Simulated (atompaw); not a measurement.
## Cutoff test, Gd, PAW (atompaw)

| Item | Value |
| --- | --- |
| Element | gadolinium |
| Generator | atompaw 4.2.0.5 |
| Type | PAW |
| Functional | PBE |
| Relativity | scalar-relativistic |
| Frozen core | [Kr] 4d10 |
| Valence charge | 18 |
| Reference configuration | 4f8 5s2 5p6 5d0 6s2 6p0 |
| Partial waves | 5s (bound): rc 1.95 bohr; 6s (bound): rc 3.00 bohr; 5p (bound): rc 2.70 bohr; 6p (bound, empty): rc 2.80 bohr; 5d (bound, empty): rc 3.00 bohr; 5d channel at 2.65 Ry: rc 3.00 bohr; 4f (bound): rc 1.40 bohr; 4f channel at 3 Ry: rc 1.40 bohr |
| Local potential | bessel scheme, radius 2.30 bohr |
| Core correction | smooth core density matched at 2.90 bohr |
| Augmentation charge | besselshape compensation charge, radius 2.70 bohr; PAW radius 3.00 bohr; waves and projectors: custom rrkj vanderbiltortho |

The pseudo-atom Hamiltonian at the reference potential is diagonalised in spherical Bessel functions j_l(qr) that vanish at 20 bohr, with q² up to the cutoff. All-electron valence levels (Ry): 5s -3.3860, 6s -0.2693, 5p -1.7865, 6p -0.0871, 5d -0.1051, 4f -0.2133.

Question: How do the lowest levels (Ry) of each channel move with the cutoff, and are there ghosts?

Answer:

```
cutoff (Ry)     s #1     s #2     p #1     p #2     d #1    d #2     f #1    f #2  Σ f·Δε (mRy)
          8  -3.3297  -0.2693  -1.7797  -0.0688  -0.1001  0.0500   0.0930  0.2033        2604.3
         12  -3.3826  -0.2693  -1.7861  -0.0782  -0.1050  0.0495   0.0930  0.2033        2459.5
         18  -3.3858  -0.2693  -1.7864  -0.0867  -0.1051  0.0495   0.0930  0.2032        2451.3
         30  -3.3860  -0.2693  -1.7865  -0.0870  -0.1051  0.0495   0.0929  0.2027        2449.9
         40  -3.3860  -0.2693  -1.7865  -0.0870  -0.1051  0.0495   0.0612  0.0941        2195.7
         50  -3.3860  -0.2693  -1.7865  -0.0870  -0.1051  0.0495  -0.1579  0.0931         443.4
         60  -3.3860  -0.2693  -1.7865  -0.0870  -0.1051  0.0495  -0.2038  0.0931          75.9
         80  -3.3860  -0.2693  -1.7865  -0.0870  -0.1051  0.0495  -0.2119  0.0931          10.9
        110  -3.3861  -0.2693  -1.7865  -0.0870  -0.1051  0.0495  -0.2131  0.0931           1.4
        140  -3.3861  -0.2693  -1.7865  -0.0870  -0.1051  0.0495  -0.2132  0.0931           0.9
        180  -3.3861  -0.2693  -1.7865  -0.0870  -0.1051  0.0495  -0.2133  0.0931           0.2
        400  -3.3861  -0.2693  -1.7865  -0.0870  -0.1051  0.0495  -0.2133  0.0931           0.0
```

Result: no extra level below or beside the all-electron valence levels (s, p, d, f tested); 10 mRy is reached at 90 Ry and 1 mRy at 140 Ry.

Time and hardware: the atompaw run behind this took 9.6 s of wall time on one thread (processor not recorded).
